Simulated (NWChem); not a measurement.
# GaNH4Cl2; SMILES of its parts N.[Cl][GaH][Cl]

```xyz
8

Ga    -0.1409     0.5256     0.0000
H     -0.5914     2.0166     0.0000
Cl     0.7187    -0.3213    -1.8251
Cl     0.7187    -0.3213     1.8251
N     -1.8674    -0.6690     0.0000
H     -2.7594    -0.1737     0.0000
H     -1.8229    -1.2656     0.8288
H     -1.8229    -1.2656    -0.8288
```
Atoms are numbered in this order, from 1.

Program: NWChem. Geometry: optimised at PBE0/def2-SVP.

For level TPSSh/def2-SVP:

| Quantity | Value |
|---|---|
| highest occupied level (eV) | -7.36 |
| orbital gap (eV) | 7.22 |
| dipole (D) | 6.15 |

**Question.** How do the values read with level PBE/def2-SVP instead?

**Answer.** 
| Quantity | Value |
|---|---|
| highest occupied level (eV) | -6.61 |
| orbital gap (eV) | 5.93 |
| dipole (D) | 6.01 |
